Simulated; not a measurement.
Correlation energies of CH$_{3}$FSeSi (`FC1[SiH2][Se]1`) by basis set

Z-matrix (Å, degrees):
```
C
Si 1 1.857
Se 1 2.010 2 70.3
F 1 1.361 2 119.8 3 -108.0
H 1 1.086 2 123.5 3 102.6
H 2 1.480 1 119.9 3 -107.8
H 2 1.478 1 116.6 3 108.5
```

Total charge 0; spin multiplicity 1. Correlated methods include outer-core shells of Se, which these sets cover unevenly. Scalar relativity is left out up to krypton. The geometry is a stationary point of PBE0-D4/def2-TZVP. Frozen core, restricted reference.

```csv
basis,HF (Eh),MP2 corr.,CCSD corr.,(T),CCSD(T) total
def2-SVP,-2827.29804,?,-0.67416,-0.01974,?
def2-TZVPP,?,-0.80284,?,?,?
def2-QZVPP,-2827.93617,-1.15064,–,–,–
```

Q: Fill in the withheld values. (Estimate.)

A: the program gave: def2-SVP MP2 corr.: -0.64763; def2-SVP CCSD(T) total: -2827.99194; def2-TZVPP HF (Eh): -2827.87398; def2-TZVPP CCSD corr.: -0.82531; def2-TZVPP (T): -0.03325; def2-TZVPP CCSD(T) total: -2828.73254.

Wall-clock times of runs on this molecule (7 atoms): PBE0-D4/def2-SVP single point, 1.4 s; CCSD(T)/def2-SVP single point, 4.4 s; PBE0-D4/def2-TZVP relaxation, 25 s; PBE0-D4/def2-TZVP vibrational analysis, 1.7 min. They ran on 2 threads of AMD EPYC 7B13. The hosts were shared, and the program was a development build.
